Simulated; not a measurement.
Reactions of `ClC[SiH2][GaH2]`.

Calculated with an electronic-structure code (gas phase, PBE0-D4/def2-TZVP geometries, no zero-point term in ΔE). CCSD(T)/CBS adds triple-zeta CCSD(T) − MP2 to the extrapolated MP2 energy (def2 sets, frozen cores). This one scheme is used for every species. DFT in def2-TZVPP. For Br, Ga, Se outer-core shells are correlated without core-valence functions, which leaves a few kJ/mol of doubt a bond. Scalar relativity is left out up to krypton. One conformer a species, not always the lowest. Close contacts that the SMILES don't draw, and that count in the energies: Ga···Cl 2.76 Å in `ClC[SiH2][GaH2]`.

```tsv
reaction	HF/CBS(def2) (kJ/mol)	B2PLYP (kJ/mol)	ωB97X-V (kJ/mol)	MP2/CBS(def2) (kJ/mol)	CCSD(T)/CBS(def2) (kJ/mol)
`ClC[SiH2][GaH2]` + CH₃NH₂ → `CN[SiH2]CCl` + `[GaH3]`	-57	-31	-30	-29	-24
`ClC[SiH2][GaH2]` + H₂S → `S[SiH2]CCl` + `[GaH3]`	-58	-38	-36	-38	-30
`ClC[SiH2][GaH2]` + H₂Se → `ClC[SiH2][SeH]` + `[GaH3]`	-62	-42	-39	-45	-37
`ClC[SiH2][GaH2]` + NH₃ → `N[SiH2][GaH2]` + `CCl`	-67	-43	-38	-32	-32
`ClC[SiH2][GaH2]` + H–F → `F[SiH2][GaH2]` + `CCl`	-165	-130	-122	-109	-112
`ClC[SiH2][GaH2]` + HBr → `ClC[SiH2]Br` + `[GaH3]`	-98	-70	-69	-74	-64
`ClC[SiH2][GaH2]` + PH₃ → `P[SiH2]CCl` + `[GaH3]`	-9	4	3	3	8
```

Largest T1 diagnostic: 0.013, for `F[SiH2][GaH2]`.

Wall-clock times of runs on species here (2 to 13 atoms): PBE0-D4/def2-TZVPP single point (17 runs), 0.15 to 5 s each; PBE0-D4/def2-TZVP vibrational analysis (14 runs), 1.2 s to 3.4 min each. They ran on 2 to 4 threads of various AMD EPYC, Arm Neoverse and Intel Xeon processors (where recorded). Some hosts were shared, so the times are rough. The program was a development build.
